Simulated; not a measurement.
Reactions of CH4ClISi (`C[SiH](Cl)I`).

Isolated molecules relaxed with PBE0-D4/def2-TZVP; ΔE leaves out vibrations. CCSD(T)/CBS adds triple-zeta CCSD(T) − MP2 to the extrapolated MP2 energy (def2 sets, frozen cores). This one scheme is used for every species. Double bonds are as drawn, so ΔE can hold a change between cis and trans. DFT in def2-TZVPP. B3LYP here is the variant with VWN-RPA as its local correlation; programs differ in this. def2 core potentials past Kr. For I, Se outer-core shells are correlated without core-valence functions, which leaves a few kJ/mol of doubt a bond. Scalar relativity is left out up to krypton. One conformer a species, not always the lowest.

```
                                                       reaction  PBE-D4 (eV)  B2PLYP (eV)  B3LYP-D4 (eV)  CCSD(T)/CBS(def2) (eV)
`C[SiH](Cl)I` + `NCC(=O)[SeH]` → `NC[SiH](Cl)I` + `CC(=O)[SeH]`         0.29         0.30           0.28                    0.29
    `C[SiH](Cl)I` + `C[SiH](O)S` → `C[SiH](S)Cl` + `C[SiH](O)I`         0.00         0.00           0.00                    0.01
                       `C[SiH](Cl)I` + H₂S → `C[SiH](S)Cl` + HI         0.24         0.25           0.25                    0.30
        `C[SiH](Cl)I` + `CB(N)CCl` → `ClC[SiH](Cl)I` + `CB(C)N`         0.14         0.17           0.15                    0.15
                       `C[SiH](Cl)I` + H₂O → `C[SiH](O)Cl` + HI        -0.08        -0.25          -0.21                   -0.11
          `C[SiH](Cl)I` + `BOC(C)F` → `F[SiH](Cl)I` + `BOC(C)C`        -1.32        -1.45          -1.41                   -1.48
                      `C[SiH](Cl)I` + HCl → `C[SiH](Cl)Cl` + HI        -0.12        -0.19          -0.17                   -0.12
        `C[SiH](Cl)I` + `CO/C=C/O` → `C[SiH](O)I` + `CO/C=C/Cl`        -0.10        -0.21          -0.17                   -0.18
  `C[SiH](Cl)I` + `CO[SiH](C)C` → `CO[SiH](Cl)I` + `C[SiH](C)C`         0.08         0.08           0.08                    0.08
            `C[SiH](Cl)I` + `CCCOCF` → `C[SiH](C)I` + `FCOCCCl`         1.11         1.15           1.14                    1.16
```

Largest T1 diagnostic: 0.014, for `CC(=O)[SeH]`.

Wall times of runs on species here (2 to 15 atoms): PBE-D4/def2-TZVPP single point (27 runs), 0.2 to 4.7 s each on 2 to 4 threads, plus one NVIDIA H100 GPU for one of the runs; B3LYP-D4/def2-TZVPP single point (27 runs), 0.25 to 10 s each on 2 to 4 threads, plus one NVIDIA H100 GPU for one of the runs; PBE0-D4/def2-TZVP relaxation (27 runs), 0.6 to 96 s each on 2 to 4 threads, plus one NVIDIA H100 GPU for one of the runs; PBE0-D4/def2-TZVP vibrational analysis (20 runs), 0.8 s to 4.9 min each on 2 to 4 threads. They ran on various AMD EPYC, Arm Neoverse and Intel Xeon processors (where recorded). Some hosts and some GPUs were shared with other jobs. The program was a development build.
